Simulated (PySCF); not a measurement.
Order these species by their calculated properties.

All species are isolated and taken at one optimised geometry, non-relativistic unless stated. Electronic properties by PySCF.

The conformers computed, where there is a choice (atom-mapped SMILES and torsion angles):
- `[CH:1]#[C:2][Si@@H:3]1[CH2:4][C@@H:5]1[CH2:6][F:7]`: C4–C5–C6–F7 -162°
- `[O:1]=[C:2]=[P:3][CH2:4][SiH3:5]`: C2–P3–C4–Si5 -62°
- `[F:1][C:2]([F:3])([F:4])[P:5]1[CH2:6][CH2:7][CH2:8]1`: F1–C2–P5–C6 -43°
- `[CH3:1][N+:2]([CH3:3])([CH3:4])[CH2:5][O:6][CH:7]([F:8])[F:9]`: C1–N2–C5–O6 178°, N2–C5–O6–C7 124°, C5–O6–C7–F8 -64°

(1) Rank by static isotropic polarisability, lowest first (wB97X-D/def2-SVPD at GFN2-xTB geometries).
A. `C[Si]1(F)C=CC=C1`
B. `[SiH2]1C[C@]1(C#CC)F`
C. `C([C@H]1[C@H]([SiH2]C1)F)#C`
D. `C#C[C@@H]1C(=C)[C@H]1Cl`

(2) Rank by HOMO–LUMO gap, highest first (wB97X-D/def2-SVPD at GFN2-xTB geometries).
A. `CC#C[C@]1(F)C[SiH2]1`
B. `C#C[C@@H]1C(=C)[C@H]1Cl`
C. `C#C[C@@H]1C[SiH2][C@@H]1F`
D. `C#C[Si@@H]1C[C@@H]1CF`
E. `C[Si]1(F)C=CC=C1`

(3) Rank by lowest triplet excitation (Tamm–Dancoff), lowest first (TDA wB97X-D/def2-SVPD at GFN2-xTB geometries).
A. `C#C[C@@H]1C(=C)[C@H]1Cl`
B. `C1=C[Si](C=C1)(C)F`
C. `C#C[C@@H]1C[SiH2][C@@H]1F`
D. `C#C[Si@@H]1C[C@@H]1CF`

(4) Give the two extremes of that set in kJ/mol.

(5) Rank by smallest rotational constant, lowest first (PBE0-D3(BJ)/def2-SVP).
A. `ClCBr`
B. `FC(F)(F)P1CCC1`
C. `C[C-](F)C#N`
D. `C[N+](C)(C)COC(F)F`
E. `O=S(=O)(Cl)Cl`
F. `C(P=C=O)[SiH3]`

(6) By how much do the two ends of that ranking differ?

(7) Rank by electronic spatial extent ⟨r²⟩ about the centre of nuclear charge, lowest first (wB97X-D/def2-SVPD at GFN2-xTB geometries).
A. `C1=C[Si](C=C1)(C)F`
B. `Cl[C@@H]1C(=C)[C@H]1C#C`
C. `C#C[C@@H]1C[SiH2][C@@H]1F`
D. `C#C[Si@@H]1C[C@@H]1CF`
E. `C1[C@]([SiH2]1)(C#CC)F`

(8) Rank by lowest singlet excitation, lowest first (TDDFT wB97X-D/def2-SVPD at GFN2-xTB geometries).
A. `C#C[C@@H]1C(=C)[C@H]1Cl`
B. `C#C[Si@@H]1C[C@@H]1CF`
C. `CC#C[C@]1(F)C[SiH2]1`
D. `[SiH2]1[C@H](F)[C@H](C#C)C1`
E. `C[Si]1(F)C=CC=C1`

(9) Give the two extremes of that set as wavelengths.

Results:

(1) A (77.5 au), C (80.7 au), D (83.6 au), B (89.5 au).

(2) C (10.95 eV), B (10.24 eV), D (9.85 eV), A (9.66 eV), E (8.57 eV).

(3) B (2.53 eV), A (4.38 eV), D (4.51 eV), C (5.52 eV).

(4) `C[Si]1(F)C=CC=C1`: 244 kJ/mol; `C#C[C@@H]1C[SiH2][C@@H]1F`: 532 kJ/mol.

(5) D (0.920 GHz), B (1.333 GHz), F (1.504 GHz), E (1.859 GHz), A (1.995 GHz), C (2.881 GHz).

(6) By 1.961 GHz, between `C[C-](F)C#N` and `C[N+](C)(C)COC(F)F`.

(7) A (858 bohr²), C (879 bohr²), D (1011 bohr²), B (1031 bohr²), E (1170 bohr²).

(8) E (4.13 eV), C (5.26 eV), B (5.56 eV), A (5.79 eV), D (6.47 eV).

(9) `C[Si]1(F)C=CC=C1`: 300 nm; `C#C[C@@H]1C[SiH2][C@@H]1F`: 192 nm.

Wall-clock times: PBE0-D3(BJ)/def2-SVP geometry optimisation (6 runs, 5 to 21 atoms), 13 s to 5.6 min each; TDDFT wB97X-D/def2-SVPD (5 runs, 12 to 14 atoms), 27 to 65 s each. They ran on one thread of various Arm Neoverse and Intel Xeon processors (where recorded). Each time covers all that its run computed. Some hosts were shared, so the times are rough.
